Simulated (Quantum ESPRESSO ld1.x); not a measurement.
Input (ld1.x (Quantum ESPRESSO 7.5)):

```
 &input
    zed=98.0,
    iswitch=1,
    rel=1,
    dft='PZ',
    config='[Rn] 5f10 7s0 6d0',
    verbosity='high',
    prefix='ld1',
    max_out_wfc=37,
    file_charge='ld1.rho',
 /
```

Command: `OMP_NUM_THREADS=1 ld1.x < ld1.in > ld1.out`

Standard output:

```
     Program LD1 v.7.5 starts

     --------------------------- All-electron run ----------------------------

     scalar relativistic calculation

     atomic number is 98.00
     dft =PZ   lsd =0 sic =0 latt =0  beta=0.20 tr2=1.0E-14
     Exchange-correlation= PZ
                           (   1   1   0   0   0   0   0)
     mesh =2149 r(mesh) =  99.38811 a.u. xmin = -8.00 dx = 0.00800
     1 Ry =  13.60569312 eV, c = 137.03599908

     n l     nl                  e(Ry)          e(Ha)          e(eV)
     1 0     1S 1( 2.00)   -9977.550719264   -4988.775359632-135751.4932054
     2 0     2S 1( 2.00)   -1913.004026418    -956.502013209 -26027.7457265
     2 1     2P 1( 6.00)   -1549.051901629    -774.525950814 -21075.9248052
     3 0     3S 1( 2.00)    -493.303509137    -246.651754569  -6711.7361618
     3 1     3P 1( 6.00)    -393.886952998    -196.943476499  -5359.1050076
     4 0     4S 1( 2.00)    -130.885408844     -65.442704422  -1780.7867070
     4 1     4P 1( 6.00)     -98.535186618     -49.267593309  -1340.6395109
     3 2     3D 1(10.00)    -316.522158567    -158.261079284  -4306.5033561
     5 0     5S 1( 2.00)     -30.650432213     -15.325216106   -417.0203748
     5 1     5P 1( 6.00)     -20.321972386     -10.160986193   -276.4945199
     4 2     4D 1(10.00)     -69.106270160     -34.553135080   -940.2387047
     6 0     6S 1( 2.00)      -5.222321708      -2.611160854    -71.0533065
     5 2     5D 1(10.00)     -10.348903247      -5.174451623   -140.8040017
     4 3     4F 1(14.00)     -38.941849625     -19.470924813   -529.8308556
     6 1     6P 1( 6.00)      -2.848242521      -1.424121260    -38.7523137
     5 3     5F 1(10.00)      -1.366126627      -0.683063313    -18.5870997
     7 0     7S 1( 0.00)      -1.139857245      -0.569928623    -15.5085479
     6 2     6D 1( 0.00)      -0.980772471      -0.490386236    -13.3440893

     final scf error:  5.3E-15 reached in  31 iterations

     Etot =  -65858.073703 Ry,  -32929.036851 Ha, -896044.740470 eV

     Ekin =   79967.757797 Ry,   39983.878898 Ha, 1088016.772314 eV
     Encl = -168985.450129 Ry,  -84492.725064 Ha,-2299164.176702 eV
     Eh   =   24187.931444 Ry,   12093.965722 Ha,  329093.572503 eV
     Exc  =   -1028.312814 Ry,    -514.156407 Ha,  -13990.908585 eV

     normalization and overlap integrals

     s(1S/1S) =  1.000000  <r> =   0.0124  <r2> =    0.0002  r(max) =   0.0072
     s(1S/2S) = -0.063753
     s(1S/3S) = -0.027702
     s(1S/4S) = -0.014203
     s(1S/5S) = -0.007360
     s(1S/6S) = -0.003270
     s(1S/7S) = -0.001205
     s(2S/2S) =  1.000000  <r> =   0.0519  <r2> =    0.0032  r(max) =   0.0438
     s(2S/3S) = -0.018501
     s(2S/4S) = -0.009008
     s(2S/5S) = -0.004609
     s(2S/6S) = -0.002042
     s(2S/7S) = -0.000752
     s(2P/2P) =  1.000000  <r> =   0.0494  <r2> =    0.0030  r(max) =   0.0382
     s(2P/3P) = -0.013619
     s(2P/4P) = -0.006340
     s(2P/5P) = -0.003114
     s(2P/6P) = -0.001193
     s(3S/3S) =  1.000000  <r> =   0.1342  <r2> =    0.0207  r(max) =   0.1238
     s(3S/4S) = -0.006741
     s(3S/5S) = -0.003305
     s(3S/6S) = -0.001450
     s(3S/7S) = -0.000533
     s(3P/3P) =  1.000000  <r> =   0.1401  <r2> =    0.0228  r(max) =   0.1289
     s(3P/4P) = -0.005445
     s(3P/5P) = -0.002563
     s(3P/6P) = -0.000974
     s(4S/4S) =  1.000000  <r> =   0.2888  <r2> =    0.0941  r(max) =   0.2756
     s(4S/5S) = -0.002456
     s(4S/6S) = -0.001047
     s(4S/7S) = -0.000383
     s(4P/4P) =  1.000000  <r> =   0.3142  <r2> =    0.1121  r(max) =   0.2985
     s(4P/5P) = -0.001953
     s(4P/6P) = -0.000723
     s(3D/3D) =  1.000000  <r> =   0.1279  <r2> =    0.0191  r(max) =   0.1055
     s(3D/4D) = -0.004001
     s(3D/5D) = -0.001680
     s(3D/6D) = -0.000412
     s(5S/5S) =  1.000000  <r> =   0.5883  <r2> =    0.3869  r(max) =   0.5616
     s(5S/6S) = -0.000720
     s(5S/7S) = -0.000260
     s(5P/5P) =  1.000000  <r> =   0.6669  <r2> =    0.4992  r(max) =   0.6282
     s(5P/6P) = -0.000489
     s(4D/4D) =  1.000000  <r> =   0.3249  <r2> =    0.1213  r(max) =   0.3009
     s(4D/5D) = -0.001439
     s(4D/6D) = -0.000346
     s(6S/6S) =  1.000000  <r> =   1.2998  <r2> =    1.8893  r(max) =   1.1818
     s(6S/7S) = -0.000143
     s(5D/5D) =  1.000000  <r> =   0.7733  <r2> =    0.6794  r(max) =   0.7026
     s(5D/6D) = -0.000227
     s(4F/4F) =  1.000000  <r> =   0.3157  <r2> =    0.1159  r(max) =   0.2585
     s(4F/5F) = -0.000742
     s(6P/6P) =  1.000000  <r> =   1.6458  <r2> =    3.0525  r(max) =   1.4434
     s(5F/5F) =  1.000000  <r> =   1.1816  <r2> =    1.7305  r(max) =   0.8720
     s(7S/7S) =  1.000000  <r> =   3.2470  <r2> =   11.7480  r(max) =   2.9184
     s(6D/6D) =  1.000000  <r> =   2.6456  <r2> =    8.0676  r(max) =   2.1534

     ------------------------ End of All-electron run ------------------------
```

Run on one thread of a shared host, so times are rough (Intel(R) Xeon(R) Processor @ 2.60GHz): 0.57 s of CPU time, 1.9 s wall, 31 iterations on 2149 mesh points.
